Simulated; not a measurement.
Ra5+, configuration [Hg] 6p3 (the NIST ground configuration).

Method: Dirac Kohn-Sham, PBE, spin-unpolarised, spherical densities, finite nucleus; open shells fill j = l - 1/2 first; Fermi nuclear charge, rms radius 5.7211 fm; computed with a radial shooting solver on a logarithmic mesh with Libxc functionals.

Energy parts (eV):
| part | energy |
|---|---|
| total | -681194.95 |
| kinetic | 815113.03 |
| electron-nucleus | -1737221.87 |
| Hartree | 252885.12 |
| exchange-correlation | -11971.23 |

Orbitals (lengths in bohr, moments of r in powers of bohr; r(max) is where P^2 peaks):
orbital  occ.  eigenvalue (eV)    r(max)   <1/r>
1s1/2       2        -103951.3  0.008784   113.4
2s1/2       2        -19127.41   0.05190   28.42
2p1/2       2        -18432.62   0.03743   28.39
2p3/2       4        -15357.62   0.04586   21.65
3s1/2       2        -4781.894    0.1462   10.38
3p1/2       2        -4463.353    0.1357   10.30
3p3/2       4        -3763.411    0.1525   8.524
3d3/2       4        -3245.541    0.1177   8.426
3d5/2       6        -3100.367    0.1222   8.052
4s1/2       2        -1210.992    0.3265   4.439
4p1/2       2        -1068.909    0.3229   4.331
4p3/2       4        -890.7050    0.3561   3.720
4d3/2       4        -660.6544    0.3450   3.534
4d5/2       6        -627.5403    0.3547   3.403
4f5/2       6        -326.4420    0.3059   3.113
4f7/2       8        -318.2060    0.3102   3.063
5s1/2       2        -291.1922    0.6898   1.928
5p1/2       2        -238.2362    0.7139   1.815
5p3/2       4        -199.0447    0.7863   1.592
5d3/2       4        -121.7893    0.8663   1.360
5d5/2       6        -116.1632    0.8912   1.313
6s1/2       2         -81.3594     1.492  0.8235
6p1/2       2         -65.9979     1.628  0.7396
6p3/2       1         -58.8231     1.795  0.6634

The highest occupied level is 6p3/2 at -58.823 eV. Summed over all electrons, <r^2> = 39.65 bohr^2, which gives a Langevin (diamagnetic) susceptibility term of -31.4 x 10^-6 cm^3/mol. The density falls to 0.001 e/bohr^3 at r = 3.34 bohr.

The run behind this took 0.24 s of wall time on one thread (processor not recorded).
